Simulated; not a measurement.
```yaml
crystal:
  periodic: [false, false, false]
  atoms:
    - {symbol: O, position_ang: [-0.014185, -1.040869, 1.654927]}
    - {symbol: C, position_ang: [-0.633563, -0.339563, 0.851069]}
    - {symbol: C, position_ang: [0.172593, 0.770183, 0.153064]}
    - {symbol: S, position_ang: [1.803347, 0.753189, 0.985826]}
    - {symbol: C, position_ang: [2.776780, 1.901905, -0.102981]}
    - {symbol: C, position_ang: [3.394691, 1.031436, -1.198079]}
    - {symbol: C, position_ang: [3.821631, -0.272675, -0.513978]}
    - {symbol: C, position_ang: [2.629253, -0.769636, 0.306025]}
    - {symbol: C, position_ang: [-2.057435, -0.502024, 0.525812]}
    - {symbol: C, position_ang: [-2.778631, -1.519027, 1.197957]}
    - {symbol: C, position_ang: [-4.134147, -1.710969, 0.922689]}
    - {symbol: C, position_ang: [-4.781098, -0.895829, -0.024536]}
    - {symbol: C, position_ang: [-4.072827, 0.114883, -0.698428]}
    - {symbol: C, position_ang: [-2.715950, 0.314576, -0.425230]}
    - {symbol: H, position_ang: [-0.252480, 1.781927, 0.316224]}
    - {symbol: H, position_ang: [0.296339, 0.605917, -0.937292]}
    - {symbol: H, position_ang: [2.107509, 2.713383, -0.447415]}
    - {symbol: H, position_ang: [3.537815, 2.339305, 0.573690]}
    - {symbol: H, position_ang: [2.653979, 0.832075, -2.001352]}
    - {symbol: H, position_ang: [4.247832, 1.558320, -1.670317]}
    - {symbol: H, position_ang: [4.694063, -0.091620, 0.147510]}
    - {symbol: H, position_ang: [4.123818, -1.053218, -1.240787]}
    - {symbol: H, position_ang: [1.861753, -1.291081, -0.297196]}
    - {symbol: H, position_ang: [2.874570, -1.401765, 1.179388]}
    - {symbol: H, position_ang: [-2.249269, -2.141826, 1.933809]}
    - {symbol: H, position_ang: [-4.695691, -2.498336, 1.446851]}
    - {symbol: H, position_ang: [-5.849573, -1.048416, -0.239202]}
    - {symbol: H, position_ang: [-4.584425, 0.748539, -1.437549]}
    - {symbol: H, position_ang: [-2.176690, 1.111228, -0.960540]}
basis:
  gaussian: {orbitals: def2-TZVP}
total_charge: 1
magnetization: {spin_polarized: true, initial_magnetization: 2}
hamiltonian: {xc: pbe0, dispersion: d4}
scf: {omitted_lower_state_checks: [starts]}
output: {orbitals: {seedname: orbitals}}
```

```sh
$ dft run in.yaml --threads 4 --pin off --events-out ev --progress --plain --max-ram 6963MiB
```

Q: Does this run fit into the memory that it is given?

A: No. It has 530 basis functions, and the program plans for 9 GiB where 7 GiB are given.

Timing: the PBE0-D4/def2-TZVP single point behind this (29 atoms in its input) lasted 17 s of wall time on 4 threads of Arm Neoverse V1. The host was shared with other jobs. The program was a development build.
